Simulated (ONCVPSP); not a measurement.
## PBE ONCV dataset for Th (Z = 90), scalar-relativistic all-electron reference.

ONCVPSP 4.0.1 input, shortened (lines: element, Z, core and valence counts, functional; n l f; lmax; l rc ep ncon nbas qcut; lloc lpopt rc5 dvloc0; l nproj debl; icmod fcfact rcfact), PBE, scalar-relativistic:

```
  Th 90.00   13    5        4      upf
    1    0    2.00
    2    0    2.00
    2    1    6.00
    3    0    2.00
    3    1    6.00
    3    2   10.00
    4    0    2.00
    4    1    6.00
    4    2   10.00
    4    3   14.00
    5    0    2.00
    5    1    6.00
    5    2   10.00
    5    3    1.00
    6    0    2.00
    6    1    6.00
    6    2    1.00
    7    0    2.00
    3
    0    2.80    0.00    3    7    5.10
    1    3.05    0.00    5    8    4.20
    2    4.00    0.00    4    9    3.80
    3    1.60    0.00    4    8   12.90
    4    5    1.20    0.00
    0    2    2.10
    1    2    3.90
    2    1    3.20
    3    2    0.50
    3    1.50    1.70
```

All-electron outer shells of the reference configuration (PBE, scalar-relativistic, ld1.x):

```json
{"shell": "5d", "level (eV)": "-86.93", "outermost node (bohr)": "0.44", "outermost maximum (bohr)": "0.84"}
{"shell": "6s", "level (eV)": "-43.33", "outermost node (bohr)": "0.82", "outermost maximum (bohr)": "1.42"}
{"shell": "6p", "level (eV)": "-21.42", "outermost node (bohr)": "0.93", "outermost maximum (bohr)": "1.69"}
{"shell": "7s", "level (eV)": "-4.08", "outermost node (bohr)": "1.84", "outermost maximum (bohr)": "3.62"}
{"shell": "6d", "level (eV)": "-2.37", "outermost node (bohr)": "1.13", "outermost maximum (bohr)": "2.55"}
{"shell": "5f", "level (eV)": "-1.26", "outermost node (bohr)": "0.46", "outermost maximum (bohr)": "1.18"}
```

Problem. Estimate the cutoffs (Ha) at which the residual kinetic energy of the hardest occupied pseudo-wave falls to 1 and 0.1 mHa per electron.

Solution. 49 Ha and 58 Ha.

Problem. Does the potential have ghost states?

Solution. Ghosts flagged at negative energy: s at -187.3 eV, d at -13.0 eV; GHOST(+) flagged for p at 4.8 eV. A true bound ghost makes a file unfit for plane-wave use.

Problem. Which valence shell sets the plane-wave cutoff?

Solution. 5f: 49 Ha for 1 mHa per electron, against 8 Ha for 6s.

4 of 4 tests not solved or not reliable.

Timing: the ONCVPSP run behind this took 5.6 s of wall time on one thread (processor not recorded).
